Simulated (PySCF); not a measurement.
Species: MoCpCl2(PH3), C₅H₈Cl₂MoP (quartet state).
Z-matrix (Å and degrees, PBE0-D3(BJ)/def2-SVP geometry), rows numbered from 1:
```
Mo
C   1  2.3182
C   2  1.4290  1   72.68
C   3  1.4188  1   72.12  2   116.24
C   4  1.4215  1   71.94  3   116.87
C   2  1.4194  1   72.36  3  -116.36
H   2  1.0898  1  121.42  3   121.90
H   3  1.0892  1  121.51  2  -121.95
H   4  1.0892  1  119.20  3  -121.64
H   5  1.0892  1  120.32  4  -122.06
H   6  1.0888  1  120.11  2   122.10
Cl  1  2.3764  2  122.32  3   164.84
Cl  1  2.3670  2  139.91  3   -14.35
P   1  2.5239  2  101.07  3  -108.79
H  14  1.4175  1  119.10  2   -71.23
H  14  1.4141  1  113.33  2   171.45
H  14  1.4214  1  122.28  2    52.72
```

Computed, not measured: PBE0-D3(BJ)/def2-SVP geometry optimisation, gas phase, def2 core potentials past Kr in PySCF.

Take the most abundant isotopes and a rigid rotor. The values belong to one conformer.

Q: Give the principal moments of inertia and the rotational constants in MHz.

A: Ia = 506.46, Ib = 711.12, Ic = 770.99 u·Å²; 505379 MHz·u·Å²/I gives A = 997.9, B = 710.7, C = 655.5 MHz.

Q: Classify the top.

A: An asymmetric top; Ray's κ = -0.678.

Q: Is it planar, by Δ = Ic − Ia − Ib?

A: Not planar: Δ = Ic − Ia − Ib = -446.59 u·Å². For a rigid frame Δ = −2 Σ m c², so Σ m c² = 223.30 u·Å² lies off the ab plane: 27.02 from hydrogen and 196.28 from heavier atoms. The atom farthest from that plane is 2.84 Å away.

Q: Where do the levels up to J = 2 lie, in cm⁻¹?

A: Above 0(0,0):
J = 1: 1(0,1) 0.0456, 1(1,1) 0.0552, 1(1,0) 0.0570
J = 2: 2(0,2) 0.1365, 2(1,2) 0.1445, 2(1,1) 0.1500, 2(2,1) 0.1787, 2(2,0) 0.1790

Q: Which types of transition are allowed, and where do some lines up to J = 2 fall?

A: The dipole components are |μa| = 2.22 D, |μb| = 0.58 D, |μc| = 5.08 D. The squared components, which scale the intensities, stand as 0.19 : 0.01 : 1.00 (a : b : c). Some lines, for components of 0.1 D or more:

| type | branch | J(Ka,Kc) | MHz | lower level (cm⁻¹) |
| --- | --- | --- | --- | --- |
| b | Q | 1(1,0) ← 1(0,1) | 342 | 0.046 |
| b | Q | 2(1,1) ← 2(0,2) | 405 | 0.136 |
| c | Q | 2(2,1) ← 2(1,1) | 862 | 0.150 |
| b | Q | 2(2,0) ← 2(1,1) | 869 | 0.150 |
| b | Q | 2(2,1) ← 2(1,2) | 1027 | 0.144 |
| a | R | 1(0,1) ← 0(0,0) | 1366 | 0.000 |
| b | R | 1(1,1) ← 0(0,0) | 1653 | 0.000 |
| c | R | 1(1,0) ← 0(0,0) | 1709 | 0.000 |
| b | R | 2(0,2) ← 1(1,1) | 2438 | 0.055 |
| a | R | 2(1,2) ← 1(1,1) | 2677 | 0.055 |
| a | R | 2(0,2) ← 1(0,1) | 2725 | 0.046 |
| a | R | 2(1,1) ← 1(1,0) | 2788 | 0.057 |
| b | R | 2(1,2) ← 1(0,1) | 2964 | 0.046 |
| c | R | 2(1,1) ← 1(0,1) | 3130 | 0.046 |
| b | R | 2(2,1) ← 1(1,0) | 3649 | 0.057 |
| c | R | 2(2,0) ← 1(1,0) | 3656 | 0.057 |
| c | R | 2(2,1) ← 1(1,1) | 3704 | 0.055 |
| b | R | 2(2,0) ← 1(1,1) | 3711 | 0.055 |

Q: Estimate the classical rotational partition function at 10 K, 200 K and 298.15 K.

A: Point group C1, symmetry number σ = 1; q = (√π/σ)·√((kT/h)³/(ABC)), k/h = 20836.6 MHz/K: 7820 at 10 K, 699000 at 200 K, 1270000 at 298.15 K.

For this open shell read J as N, the rotation without spin; fine and hyperfine splittings come on top. No PBE0-D3(BJ)/def2-SVP frequencies stand behind this structure, so it isn't proved a minimum. ⟨S²⟩ = 3.771 (exact for a quartet: 3.75). Constants of a rigid frame at the computed geometry: no zero-point averaging, no centrifugal distortion. A rigid rotor knows nothing of internal rotation, which can split or shift real lines. Quadrupole hyperfine structure (35Cl) is left out.

On AMD EPYC, one thread (shared host), this took 34 min of wall time and 1.3 GiB of memory at its peak. These figures are those of the optimisation.
